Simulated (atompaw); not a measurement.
**Building the PAW (atompaw) potential for Os (LDA (PW92), scalar-relativistic).**

```json
{
  "Element": "Os",
  "Generator": "atompaw 4.2.0.5",
  "Type": "PAW",
  "Functional": "LDA (PW92)",
  "Relativity": "scalar-relativistic",
  "Frozen core": "[Xe] 4f14",
  "Valence charge": "8",
  "Reference configuration": "5d6 6s1.75 6p0.25",
  "Partial waves": "6s (bound): rc 3.00 bohr; 6s channel at 1.35 Ry: rc 2.05 bohr; 6p (bound): rc 3.00 bohr; 6p channel at 4.7 Ry: rc 3.00 bohr; 5d (bound): rc 3.00 bohr; 5d channel at 0.05 Ry: rc 2.50 bohr",
  "Local potential": "troulliermartins scheme with l = 3 at 1 Ry, radius 2.50 bohr",
  "Core correction": "smooth core density matched at 1.70 bohr",
  "Augmentation charge": "gaussian compensation charge, radius 2.95 bohr; PAW radius 3.00 bohr; waves and projectors: custom polynom2 7 10 vanderbiltortho"
}
```

All-electron outer shells of the reference configuration (LDA (PW92), scalar-relativistic, ld1.x):

```csv
shell,level (eV),outermost node (bohr),outermost maximum (bohr)
4f,-52.77,–,0.40
5p,-51.53,0.55,1.03
5d,-6.90,0.60,1.36
6s,-6.71,1.20,2.45
6p,-1.66,1.43,3.51
```

(1) Does the generator finish with these settings?

Results:

(1) No. atompaw 4.2.0.5 stopped with "atompaw: The overlap operator has at least one negative eigenvalue!": the overlap operator built from these waves and projectors is not positive definite.

The atompaw run behind this lasted 16 s of wall time on one thread (processor not recorded).
